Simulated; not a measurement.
A set of 12 reactions (bond dissociation), with CCSD(T)/CBS values in kJ/mol:

| reaction | ΔE |
| --- | --- |
| `C1CCC1` → `[CH]1CCC1`• + H• | 453.3 |
| `CCOC` → `[CH3]`• + `CC[O]`• | 383.3 |
| `[SiH3]N[AsH2]` → `[AsH2]`• + `[NH][SiH3]`• | 324.7 |
| `C[Si@@H](Cl)S[Si@@H](F)Cl` → `C[SiH]([S])Cl`• + `F[SiH]Cl`• | 409.5 |
| `[F][GeH2][NH][GeH3]` → `[F][GeH2]`• + `[NH][GeH3]`• | 432.7 |
| `C[O][Mg][CH3]` → `[CH3][Mg]`• + `C[O]`• | 445.5 |
| `CO[SiH](O)O[SiH3]` → `C[O]`• + `O[SiH]O[SiH3]`• | 543.4 |
| `CN[CH2][GeH3]` → `[CH2][GeH3]`• + `C[NH]`• | 359.8 |
| `C[C](C)(C)[Ga]([F])[Cl]` → `C[C](C)C`• + `[F][Ga][Cl]`• | 311.7 |
| `C[SiH](N)S` → `[SH]`• + `C[SiH]N`• | 402.1 |
| `C[Si@@H](Cl)S[Si@@H](F)Cl` → `F[SiH]([S])Cl`• + `C[SiH]Cl`• | 406.0 |
| `[OH][In]([SH])[Br]` → Br• + `[OH][In][SH]`• | 361.2 |

Program: an electronic-structure code. Geometries: PBE0-D4/def2-TZVP. ΔE: electronic, gas phase. CBS: MP2 limit from def2 TZ/QZ plus the TZ coupled-cluster correction, frozen cores. This one scheme is used for every species, atoms too. DFT in def2-TZVPP. B3LYP here is the variant with VWN-RPA as its local correlation; programs differ in this. No spin–orbit coupling; open shells (•) take unrestricted orbitals. Spin–orbit coupling would lower the free atoms: clearly for Br. Elements past krypton have def2 core potentials. Bonds to As, Br, Ga, Ge, In, Mg are less sure, by a few kJ/mol each and by 10 to 20 or more in all where they break to atoms, as the def2 sets lack core-valence functions. Scalar relativity is left out up to krypton. Each species was taken in one conformer, which may not be the lowest.

**Question.** Give the mean, mean absolute and largest difference (level minus CCSD(T)/CBS, kJ/mol) for: PBE-D4, B3LYP-D4, ωB97X-V, ωB97M-V, B2PLYP, PBE, r2SCAN, PBE0, B3LYP, HF/def2-TZVPP, HF/def2-QZVPP, SCS-MP2/def2-QZVPP, HF/CBS(def2), CCSD/CBS(def2). (Estimate.)

**Answer.** The calculation gave: 
```tsv
level	mean	mean absolute	largest
PBE-D4	-28.1	28.1	-58.8
B3LYP-D4	-33.6	33.6	-54.8
ωB97X-V	-12.5	12.5	-33.8
ωB97M-V	-11.0	11.7	-28.2
B2PLYP	-27.8	27.8	-44.8
PBE	-37.4	37.4	-61.5
r2SCAN	-39.7	39.7	-59.5
PBE0	-34.5	34.5	-61.5
B3LYP	-48.3	48.3	-74.2
HF/def2-TZVPP	-136.4	136.4	-167.4
HF/def2-QZVPP	-136.8	136.8	-164.8
SCS-MP2/def2-QZVPP	9.3	9.5	20.6
HF/CBS(def2)	-136.9	136.9	-164.4
CCSD/CBS(def2)	-10.1	10.1	-13.6
```

The largest T1 diagnostic in the set is 0.020, for `[OH][In][SH]`• (customary mark 0.045).

CCSD(T)/CBS is a level of theory with its own doubt, and the functionals carry their triple-zeta basis error, so these figures describe this set and don't rank the functionals.

Wall-clock times of runs on species here (2 to 16 atoms): PBE-D4/def2-TZVPP single point (32 runs), 0.45 to 18 s each on 2 to 4 threads, plus one NVIDIA H100 GPU for 3 of the runs; wB97X-V/def2-TZVPP single point (32 runs), 1.1 to 43 s each on 2 to 4 threads, plus one NVIDIA H100 GPU for 3 of the runs; CCSD(T)/def2-TZVPP single point (31 runs), 1.1 s to 11 min each on 2 to 4 threads, plus one NVIDIA H100 GPU for 11 of the runs; PBE0-D4/def2-TZVP vibrational analysis (26 runs), 3.1 s to 5.2 min each on 2 to 4 threads, plus one NVIDIA H100 GPU for 2 of the runs. They ran on various AMD EPYC, Arm Neoverse and Intel Xeon processors (where recorded). Some hosts and some GPUs were shared with other jobs. The program was a development build.
